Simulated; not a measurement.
Correlation energies from several functionals, in hartree. Species: S+ [Ne] 3s2 3p3; Hg+ [Xe] 4f14 5d10 6s1; Rb [Kr] 5s1; C5+ 1s1. Method: non-relativistic Kohn-Sham, exchange-only PBE, spin-polarised, spherical densities, point nucleus; computed with a radial shooting solver on a logarithmic mesh with Libxc functionals. Every spin shell is full or empty, so the densities are truly spherical. Functionals are evaluated on that one density, not self-consistently.

functional,S+,Hg+,Rb,C5+
PW92,-1.1559,-8.2760,-3.3429,-0.042929
PZ,-1.1504,-8.2822,-3.3410,-0.043182
Chachiyo,-1.1325,-8.1854,-3.2953,-0.042492
PBEsol,-0.63431,-5.4538,-2.0530,-0.0087067
LYP,-0.58823,-4.3110,-1.7818,0
PW91,-0.59494,-5.2284,-1.9488,-0.0085312
AM05,-1.0470,-7.8004,-3.0903,-0.037463
OP (B88),-0.56262,-4.2289,-1.7190,0
TPSS,-0.54576,-4.8710,-1.7986,0
SCAN,-0.53906,-4.9071,-1.7970,0

Cost: 4 timed runs behind this needed 0.03 to 0.2 s of wall time each, on one thread (processor not recorded).
